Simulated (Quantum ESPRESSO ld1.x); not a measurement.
Results of a calculation; reference values are marked as such.
ld1.x (Quantum ESPRESSO 7.5) input

```
 &input
    zed=2.0,
    iswitch=1,
    rel=0,
    lsd=1,
    dft='SLA-VWN',
    config='2s1',
    verbosity='high',
    prefix='ld1',
    max_out_wfc=37,
    file_charge='ld1.rho',
 /
```

Output (excerpt):

```
     Program LD1 v.7.5 starts

     --------------------------- All-electron run ----------------------------

     atomic number is  2.00
     dft =SLA-VWN   lsd =1 sic =0 latt =0  beta=0.20 tr2=1.0E-14
     Exchange-correlation= SLA-VWN
                           (   1   2   0   0   0   0   0)
     mesh =1539 r(mesh) = 100.56988 a.u. xmin = -7.00 dx = 0.00800
     1 Ry =  13.60569312 eV

     n l     nl                  e(Ry)          e(Ha)          e(eV)
     2 0     2S 1( 1.00)      -0.800268171      -0.400134085    -10.8882031
     2 0     2S 2( 0.00)      -0.644801853      -0.322400926     -8.7729761

     final scf error:  6.7E-16 reached in  26 iterations

     Etot =      -1.006031 Ry,      -0.503015 Ha,     -13.687747 eV
     Total magnetization:    1.00 Bohr mag.

     Ekin =       0.989721 Ry,       0.494861 Ha,      13.465846 eV
     Encl =      -1.990061 Ry,      -0.995031 Ha,     -27.076160 eV
     Eh   =       0.303335 Ry,       0.151667 Ha,       4.127082 eV
     Exc  =      -0.309026 Ry,      -0.154513 Ha,      -4.204516 eV
```

Run on one thread of a shared host, so times are rough (Intel(R) Xeon(R) Processor @ 2.60GHz): 0.56 s of CPU time, 0.57 s wall, 26 iterations on 1539 mesh points.
